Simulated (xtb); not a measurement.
xtb input:

```bash
xtb mol.xyz --gfn 1 --sp --chrg 0 --uhf 1
```
mol.xyz:
```
5

Si    -1.43846753    -0.24763310     0.54742865
Ge     0.73492862     0.11446010    -0.32684864
H     -1.96090942    -0.03616755     1.92507539
H     -2.57244740    -0.76158709    -0.26764062
H      1.15418640     0.60189491     1.13772066
```

Question: What final total energy does it print?

Answer: -5.04026 Eh (GFN1-xTB).
